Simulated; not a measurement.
Reaction (redistribution): `C[O][W]([F])(=[S])=[S]` + `[F][Mg][SH]` → `[F][W]([F])(=[S])=[S]` + `C[O][Mg][SH]`

Isolated molecules relaxed with PBE0-D4/def2-TZVP; ΔE leaves out vibrations. CCSD(T)/CBS is the MP2 limit (def2-TZVPP, def2-QZVPP) plus CCSD(T) − MP2 in def2-TZVPP, frozen cores. Functionals use def2-TZVPP. def2 core potentials past Kr. For Mg, W outer-core shells are correlated without core-valence functions, which leaves a few kJ/mol of doubt a bond. Each species was taken in one conformer, which may not be the lowest.

```tsv
level	ΔE (kcal/mol)	difference from CCSD(T)/CBS
LDA (SPW92)	15.1	-0.8
revPBE-D4	15.9	0.0
r2SCANh-D4	14.9	-1.0
ωB97M-V	14.8	-1.1
r2SCAN	14.4	-1.5
PBE0	14.8	-1.1
r2SCAN0	14.8	-1.1
BHLYP	14.6	-1.3
HF/def2-TZVPP	14.7	-1.2
CCSD/def2-TZVPP	15.8	-0.1
CCSD(T)/CBS	15.9	0
```

Largest T1 diagnostic among the species: 0.022, so the coupled-cluster value is less sure than usual.

Leaving LDA and LC-ωPBE aside and taking each functional with its dispersion term where it has one, the values, not all of them listed here, spread over 1.9 kcal/mol, from B97M-V to PBE-QIDH. The D4 term adds +1.7 kcal/mol with B3LYP and +1.0 kcal/mol with PBE0; it sums over pairs of atoms, weighted by their polarisabilities, and B3LYP, whose exchange is more repulsive, gets the larger term.

B3LYP here is the variant with VWN-RPA as its local correlation; programs differ in this.

CCSD(T)/CBS has its own doubt, a few kJ/mol and more with outer-core shells, so smaller differences from it don't rank the levels.

Wall-clock times of runs on species here (4 to 9 atoms): revPBE-D4/def2-TZVPP single point (4 runs), 0.45 to 2.1 s each; r2SCANh-D4/def2-TZVPP single point (4 runs), 1.1 to 6 s each; MP2/def2-QZVPP single point (3 runs), 9.5 to 18 s each; CCSD(T)/def2-TZVPP single point (4 runs), 1.9 s to 5.9 min each. They ran on 2 to 8 threads of Arm Neoverse V1 or Arm Neoverse V2 (where recorded). Some hosts were shared with other jobs. The program was a development build.
